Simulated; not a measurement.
Am IV, configuration [Rn] 5f6.

Method: scalar-relativistic Kohn-Sham, LDA (Slater exchange, Perdew-Wang correlation), spin-polarised, spherical densities, finite nucleus; open shells are filled with parallel spins first (spin-orbit coupling, left out, can overturn this in heavy ions); Fermi nuclear charge, rms radius 5.9048 fm; computed with a radial shooting solver on a logarithmic mesh with Libxc functionals.

Energy parts (hartree):
total: -30349.9035
kinetic: 36125.2653
electron-nucleus: -77151.0722
Hartree: 11160.6929
exchange-correlation: -484.7895

Orbitals (lengths in bohr, moments of r in powers of bohr; <r^-3> diverges for s and p1/2; r(90%) holds 90 % of the orbital's charge):
| orbital | occ. | eigenvalue (hartree) | r(90%) | <r^2> | <r^4> | <r^-3> |
|---|---|---|---|---|---|---|
| 1s down | 1 | -4606.023 | 0.0242 | 0.0002392 | 1.653e-07 | - |
| 1s up | 1 | -4606.023 | 0.0242 | 0.0002392 | 1.653e-07 | - |
| 2s up | 1 | -872.8824 | 0.0855 | 0.003558 | 0.00002227 | - |
| 2s down | 1 | -872.8811 | 0.0855 | 0.003558 | 0.00002227 | - |
| 2p up | 3 | -717.8349 | 0.0840 | 0.003232 | 0.00002090 | 54460 |
| 2p down | 3 | -717.8337 | 0.0840 | 0.003232 | 0.00002090 | 54460 |
| 3s up | 1 | -223.4283 | 0.207 | 0.02279 | 0.0007840 | - |
| 3s down | 1 | -223.4041 | 0.207 | 0.02279 | 0.0007839 | - |
| 3p up | 3 | -180.7027 | 0.218 | 0.02473 | 0.0009562 | 13370 |
| 3p down | 3 | -180.6776 | 0.218 | 0.02472 | 0.0009561 | 13380 |
| 3d up | 5 | -145.2606 | 0.206 | 0.02064 | 0.0007410 | 1444 |
| 3d down | 5 | -145.2403 | 0.206 | 0.02064 | 0.0007408 | 1444 |
| 4s up | 1 | -58.70067 | 0.435 | 0.1045 | 0.01559 | - |
| 4s down | 1 | -58.68266 | 0.435 | 0.1045 | 0.01559 | - |
| 4p up | 3 | -44.75093 | 0.475 | 0.1229 | 0.02197 | 3579 |
| 4p down | 3 | -44.73424 | 0.475 | 0.1229 | 0.02196 | 3579 |
| 4d up | 5 | -31.29583 | 0.503 | 0.1335 | 0.02732 | 354.4 |
| 4d down | 5 | -31.27750 | 0.503 | 0.1334 | 0.02728 | 354.4 |
| 4f up | 7 | -17.25946 | 0.515 | 0.1301 | 0.02982 | 80.33 |
| 4f down | 7 | -17.23379 | 0.515 | 0.1300 | 0.02971 | 80.35 |
| 5s up | 1 | -14.02876 | 0.883 | 0.4385 | 0.2690 | - |
| 5s down | 1 | -13.94768 | 0.881 | 0.4367 | 0.2667 | - |
| 5p up | 3 | -9.63411 | 1.00 | 0.5605 | 0.4476 | 882.3 |
| 5p down | 3 | -9.53226 | 1.00 | 0.5577 | 0.4434 | 889.5 |
| 5d up | 5 | -5.16976 | 1.20 | 0.7699 | 0.8918 | 72.05 |
| 5d down | 5 | -5.04935 | 1.19 | 0.7665 | 0.8867 | 72.76 |
| 6s up | 1 | -2.90908 | 1.93 | 2.076 | 6.136 | - |
| 6s down | 1 | -2.79445 | 1.95 | 2.113 | 6.390 | - |
| 6p up | 3 | -1.83468 | 2.39 | 3.124 | 14.25 | 148.3 |
| 6p down | 3 | -1.74794 | 2.44 | 3.229 | 15.32 | 140.9 |
| 5f up | 6 | -1.14154 | 1.96 | 1.829 | 6.591 | 8.003 |
| 5f down | 0 | -1.02264 | 2.03 | 1.947 | 7.805 | 7.791 |

The highest occupied level is 5f up at -31.063 eV. The electron density at the nucleus is 8.713e+06 e/bohr^3 (large components only). The spin density at the nucleus is -18.94 e/bohr^3 (1s 0.03, 2s -3.25, 3s -14.43, 4s 10.66, 5s -60.95, 6s 49.01). Spin moment in Bohr magnetons: 6. For comparison, the ionisation energy in NIST's Atomic Spectra Database is 36.8 eV (semi-empirical). In exact Kohn-Sham theory the highest level is minus the ionisation energy, but local and semilocal functionals leave it too shallow, through self-interaction and a potential that decays too fast; potentials with the right tail come closer. The density falls to 0.001 e/bohr^3 at r = 3.47 bohr.

The calculation behind this needed 0.42 s of wall time on one thread (processor not recorded).
